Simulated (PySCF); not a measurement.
PySCF input (PW6B95/def2-TZVPD):

```python
from pyscf import gto, scf, dft

mol = gto.M(
    atom='''
    B     0.04080847   -0.05580682    0.09112762
    H    -1.00450769    0.19862766   -0.59340311
    H     0.45813034   -0.62650713    1.02303099
    H     0.34233501    0.70691356   -0.88526598
    ''',
    basis='def2-tzvpd',
    charge=1,
    spin=1,
    verbose=4,
)

mf = dft.UKS(mol, xc='pw6b95').density_fit(auxbasis='def2-universal-jkfit')
mf.grids.level = 3
mf.conv_tol = 1e-9
mf.max_cycle = 100
mf.max_memory = 1500
mf.kernel()
if not mf.converged:
    mf = mf.newton()
    mf.kernel(mf.make_rdm1())
for _ in range(2):
    mo, _, stable, _ = mf.stability(return_status=True)
    if stable:
        break
    mf.kernel(mf.make_rdm1(mo, mf.mo_occ))
mf.analyze()
```

Part of the output, from the final SCF cycle to partway through the spin populations:

```
Extra cycle  E= -26.2085885822567  delta_E= -2.28e-12  |g|= 4.32e-07  |ddm|= 2.1e-06
converged SCF energy = -26.2085885822567  <S^2> = 0.75280192  2S+1 = 2.0028
uhf_internal: lowest eigs of H = [0.28025919 0.33230862 0.4164472 ]
<class 'pyscf.df.df_jk.DFUKS'> wavefunction is stable in the internal stability analysis
**** SCF Summaries ****
Total Energy =                         -26.208588582256688
Nuclear Repulsion Energy =               7.226184275339476
One-electron Energy =                  -45.827310489898721
Two-electron Energy =                   12.392537632302558
Two-electron Coulomb Energy =           17.222258852377539
DFT Exchange-Correlation Energy =       -4.829721220074982
HOMO-LUMO gap [eV] =                     4.645671573695688
**** MO energy ****
                             alpha | beta                alpha | beta
MO #1   energy= -7.26152629105945  | -7.25617188653636  occ= 1 | 1
MO #2   energy= -0.923407927401762 | -0.865293749065435 occ= 1 | 1
MO #3   energy= -0.746366611478367 | -0.735622250007951 occ= 1 | 1
MO #4   energy= -0.664115053873555 | -0.493389771071673 occ= 1 | 0
MO #5   energy= -0.388587567872076 | -0.37509395173281  occ= 0 | 0
MO #6   energy= -0.208392688040306 | -0.191788107463889 occ= 0 | 0
MO #7   energy= -0.202553643722311 | -0.164042086687694 occ= 0 | 0
MO #8   energy= -0.149852583519554 | -0.140204738295768 occ= 0 | 0
MO #9   energy= -0.112497310467923 | -0.10895353333626  occ= 0 | 0
MO #10  energy= -0.0975209674066829 | -0.0797048777839904 occ= 0 | 0
MO #11  energy= -0.0853771101657505 | -0.0764713281999736 occ= 0 | 0
MO #12  energy= -0.0743561791645776 | -0.0616141367403839 occ= 0 | 0
MO #13  energy= -0.0648949145672062 | -0.0536075403896209 occ= 0 | 0
MO #14  energy= -0.057782104740179 | -0.0522107272298686 occ= 0 | 0
MO #15  energy= -0.0054345839295728 | 0.000539762735611404 occ= 0 | 0
MO #16  energy= 0.000679016535994409 | 0.0196957314466617 occ= 0 | 0
MO #17  energy= 0.0205125787253149 | 0.02583608491967   occ= 0 | 0
MO #18  energy= 0.0629473730700734 | 0.0703331332920225 occ= 0 | 0
MO #19  energy= 0.0742450632084798 | 0.0850982890054791 occ= 0 | 0
MO #20  energy= 0.0762646173238725 | 0.0879690124864712 occ= 0 | 0
MO #21  energy= 0.0905767256507043 | 0.09633333550209   occ= 0 | 0
MO #22  energy= 0.0915271153532313 | 0.100275648112852  occ= 0 | 0
MO #23  energy= 0.114383376925499  | 0.11687721691086   occ= 0 | 0
MO #24  energy= 0.142485064317577  | 0.15177043083192   occ= 0 | 0
MO #25  energy= 0.149044891997459  | 0.163014208581     occ= 0 | 0
MO #26  energy= 0.18097421582819   | 0.19601123634911   occ= 0 | 0
MO #27  energy= 0.206650243605472  | 0.217805225083703  occ= 0 | 0
MO #28  energy= 0.272722052195641  | 0.292568553370135  occ= 0 | 0
MO #29  energy= 0.296270347681466  | 0.310929172218766  occ= 0 | 0
MO #30  energy= 0.296520209210446  | 0.317236486447397  occ= 0 | 0
MO #31  energy= 0.347392892569996  | 0.354736210684905  occ= 0 | 0
MO #32  energy= 0.378054745443764  | 0.383622410306549  occ= 0 | 0
MO #33  energy= 0.456006792829495  | 0.471712352645913  occ= 0 | 0
MO #34  energy= 0.48857650514867   | 0.505990215523157  occ= 0 | 0
MO #35  energy= 0.558283091153394  | 0.574589170575308  occ= 0 | 0
MO #36  energy= 0.625232149155831  | 0.635513422026047  occ= 0 | 0
MO #37  energy= 0.802217266027547  | 0.832755458827481  occ= 0 | 0
MO #38  energy= 0.817487736352552  | 0.835419009221004  occ= 0 | 0
MO #39  energy= 0.844540491933243  | 0.84878272874538   occ= 0 | 0
MO #40  energy= 1.15797151266511   | 1.18178055064046   occ= 0 | 0
MO #41  energy= 1.16764110648005   | 1.19597515301578   occ= 0 | 0
MO #42  energy= 1.32200472342374   | 1.34743203789826   occ= 0 | 0
MO #43  energy= 1.32607042552822   | 1.35387335789027   occ= 0 | 0
MO #44  energy= 1.3503885850127    | 1.38116035604066   occ= 0 | 0
MO #45  energy= 1.4274532717635    | 1.46084318447912   occ= 0 | 0
MO #46  energy= 1.46785154968264   | 1.48583584696406   occ= 0 | 0
MO #47  energy= 1.47045164948917   | 1.49382375285272   occ= 0 | 0
MO #48  energy= 1.54262955681425   | 1.55515304553326   occ= 0 | 0
MO #49  energy= 1.55740391704036   | 1.58874937481651   occ= 0 | 0
MO #50  energy= 1.56053568254535   | 1.5906896962392    occ= 0 | 0
MO #51  energy= 1.62002977495566   | 1.63702591677039   occ= 0 | 0
MO #52  energy= 1.70887547011474   | 1.74257671318899   occ= 0 | 0
MO #53  energy= 1.87572242160695   | 1.89592535107921   occ= 0 | 0
MO #54  energy= 1.91190549144518   | 1.94381173277858   occ= 0 | 0
MO #55  energy= 1.98079633577222   | 2.00821320888724   occ= 0 | 0
MO #56  energy= 2.08633919714685   | 2.11852887986751   occ= 0 | 0
MO #57  energy= 2.25437811274477   | 2.26450440709755   occ= 0 | 0
MO #58  energy= 2.37563391159326   | 2.40203469102986   occ= 0 | 0
MO #59  energy= 2.42994071864713   | 2.47726966307231   occ= 0 | 0
MO #60  energy= 2.75298157739818   | 2.79419006549564   occ= 0 | 0
MO #61  energy= 2.88595471128022   | 2.89427485546017   occ= 0 | 0
MO #62  energy= 2.98376450843779   | 3.02585583132028   occ= 0 | 0
MO #63  energy= 3.12501843829627   | 3.13578260249952   occ= 0 | 0
MO #64  energy= 13.9126980988181   | 13.9226150053653   occ= 0 | 0

To work with the spin densities directly, `use mulliken_meta_spin()` only printing them here.

 ** Mulliken spin pop alpha/beta on meta-lowdin orthogonal AOs **
 ** Mulliken Spin Density (per AO)  **
spin_pop of  0 B 1s       -0.00001
spin_pop of  0 B 2s        0.00391
spin_pop of  0 B 3s        0.00084
spin_pop of  0 B 4s        0.00005
spin_pop of  0 B 5s        0.00000
spin_pop of  0 B 6s        0.00001
spin_pop of  0 B 2px       0.43047
spin_pop of  0 B 2py       0.05817
spin_pop of  0 B 2pz       0.01121
spin_pop of  0 B 3px       0.00648
spin_pop of  0 B 3py       0.00108
spin_pop of  0 B 3pz       0.00074
spin_pop of  0 B 4px       0.00002
spin_pop of  0 B 4py      -0.00001
spin_pop of  0 B 4pz      -0.00002
spin_pop of  0 B 3dxy      0.00020
spin_pop of  0 B 3dyz      0.00067
spin_pop of  0 B 3dz^2    -0.00006
spin_pop of  0 B 3dxz      0.00104
spin_pop of  0 B 3dx2-y2    0.00095
spin_pop of  0 B 4dxy      0.00002
spin_pop of  0 B 4dyz      0.00002
spin_pop of  0 B 4dz^2    -0.00000
spin_pop of  0 B 4dxz      0.00009
spin_pop of  0 B 4dx2-y2    0.00006
spin_pop of  0 B 5dxy      0.00001
spin_pop of  0 B 5dyz      0.00002
spin_pop of  0 B 5dz^2     0.00000
spin_pop of  0 B 5dxz      0.00005
spin_pop of  0 B 5dx2-y2    0.00003
spin_pop of  0 B 4f-3      0.00002
spin_pop of  0 B 4f-2     -0.00007
spin_pop of  0 B 4f-1     -0.00002
spin_pop of  0 B 4f+0      0.00006
spin_pop of  0 B 4f+1     -0.00009
```
